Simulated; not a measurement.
Species: Rn+. Configuration: [Hg] 6p5.

Calculated with a radial shooting solver on a logarithmic mesh with Libxc functionals: Dirac Kohn-Sham, PBEsol, spin-unpolarised, spherical densities, point nucleus; open shells fill j = l - 1/2 first.

Energy parts (eV):
part                       energy
total                  -642592.86
kinetic                 762760.81
electron-nucleus      -1637969.04
Hartree                 243988.90
exchange-correlation    -11373.53

Orbitals (lengths in bohr, moments of r in powers of bohr):
orbital	occ.	eigenvalue (eV)	<r^2>	<r^4>	small-component weight
1s1/2	2	-98431.87	0.0003150	2.781e-07	1.09e-01
2s1/2	2	-17913.70	0.004694	0.00003902	2.54e-02
2p1/2	2	-17232.40	0.003278	0.00002276	2.55e-02
2p3/2	4	-14482.13	0.004453	0.00003893	2.21e-02
3s1/2	2	-4399.052	0.03038	0.001399	8.61e-03
3p1/2	2	-4090.844	0.02748	0.001202	8.56e-03
3p3/2	4	-3468.829	0.03372	0.001781	7.56e-03
3d3/2	4	-2969.974	0.02554	0.001150	7.45e-03
3d5/2	6	-2839.769	0.02722	0.001291	7.20e-03
4s1/2	2	-1055.021	0.1436	0.02967	3.03e-03
4p1/2	2	-919.3934	0.1446	0.03084	2.93e-03
4p3/2	4	-762.9446	0.1743	0.04460	2.55e-03
4d3/2	4	-543.9091	0.1778	0.04934	2.34e-03
4d5/2	6	-514.7740	0.1876	0.05487	2.25e-03
4f5/2	6	-228.7580	0.1938	0.07017	1.90e-03
4f7/2	8	-221.7167	0.1992	0.07412	1.86e-03
5s1/2	2	-209.8603	0.6623	0.6230	8.85e-04
5p1/2	2	-160.7220	0.7403	0.7961	7.95e-04
5p3/2	4	-127.9267	0.9023	1.187	6.70e-04
5d3/2	4	-57.6787	1.279	2.600	4.83e-04
5d5/2	6	-53.2464	1.366	2.977	4.55e-04
6s1/2	2	-30.4918	3.804	21.40	1.73e-04
6p1/2	2	-18.7409	5.236	42.36	1.25e-04
6p3/2	3	-14.7762	6.727	70.31	9.63e-05

The highest occupied level is 6p3/2 at -14.776 eV. Summed over all electrons, <r^2> = 64.41 bohr^2, which gives a Langevin (diamagnetic) susceptibility term of -51 x 10^-6 cm^3/mol. The density falls to 0.001 e/bohr^3 at r = 4.25 bohr.

Run time: the calculation behind this took 0.19 s on one thread (processor not recorded).
